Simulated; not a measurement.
Species: AlF2 (charge +1, singlet). 
Structure (B3LYP-D3(BJ)/def2-TZVP minimum search):
```xyz
3

Al     0.0000     0.0000     0.0000
F      0.0000     0.0000    -1.5918
F      0.0000     0.0000     1.5918
```
Charge +1, spin multiplicity 1.

Wanted: vertical triplet-singlet gap (E(triplet) - E(singlet); each state is the SCF solution reached for its spin), in kJ/mol. Frozen core in correlated methods unless marked; unrestricted references for open shells; no spin-orbit coupling. Non-relativistic. CBS(X,Y): correlation extrapolated as X^-3; Hartree-Fock from the larger set. [CCSD(T)-MP2]/basis is that difference in the basis named.

RI-MP2/CBS(aug-cc-pV(T+d)Z,aug-cc-pV(Q+d)Z)+[CCSD(T)-MP2]/aug-cc-pV(T+d)Z gives 781.5 kJ/mol.

### Question
Another calculation gave 693.4 kJ/mol. Which level was it?
(A) B3LYP/def2-TZVPD
(B) CAM-B3LYP/def2-TZVPD
(C) SVWN5/def2-TZVPD
(D) r2SCAN/def2-TZVPD

### Answer
B, CAM-B3LYP/def2-TZVPD. The others give 631.2 (r2SCAN), 650.8 (B3LYP), 620.2 (SVWN5) kJ/mol.
